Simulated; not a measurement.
Values are calculated unless marked as measured or tabulated.
Coulomb parameter of the 5f shell of neutral einsteinium in the model configuration [Rn] 5f10 6d1 7s2, as a second difference U = [E(n + 0.25) + E(n - 0.25) - 2 E(n)] / (0.25)^2 with all orbitals relaxed. "Bare": the charge of the atom changes with n. "Screened": the 6d shell takes up the change at fixed total charge, which measures U(5f,5f) + U(6d,6d) - 2 U(5f,6d). Level of theory: scalar-relativistic Kohn-Sham, PBE, spin-unpolarised, spherical densities, finite nucleus; Fermi nuclear charge, rms radius 5.85 fm (estimated from 0.836 A^(1/3) + 0.57 fm) (a radial shooting solver on a logarithmic mesh with Libxc functionals).

case                      configuration  E - E(n) (eV)
start                 [Rn] 5f10 6d1 7s2          0.000
bare +0.25         [Rn] 5f10.25 6d1 7s2         -1.955
bare -0.25          [Rn] 5f9.75 6d1 7s2          2.636
screened +0.25  [Rn] 5f10.25 6d0.75 7s2         -1.747
screened -0.25   [Rn] 5f9.75 6d1.25 7s2          1.959

U(bare) = 10.899 eV, U(screened by 6d) = 3.402 eV, against the Slater integral F0(5f,5f) = 22.455 eV with frozen orbitals. The step up makes a negative ion, whose loosely bound charge lowers the bare value.

Time and hardware: 5 timed runs behind this took 0.15 to 0.19 s of wall time each (median 0.15 s), on one thread (processor not recorded).
